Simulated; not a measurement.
The gradient vanishes at this geometry of H2Li2 (point group D2h).

```xyz
4

Li     0.0000     1.2089     0.0000
H      1.3895     0.0000     0.0000
Li     0.0000    -1.2089     0.0000
H     -1.3895     0.0000     0.0000
```
Charge 0, spin multiplicity 1.

Q: A frequency calculation with full CI/6-31G, restricted, no frozen orbitals follows. What does it show?

A: Minimum. Harmonic wavenumbers (cm⁻¹): 501, 565, 808, 902, 978, 1075. Full CI is exact only within this basis, and gives the lowest state of the symmetry of its starting determinant.
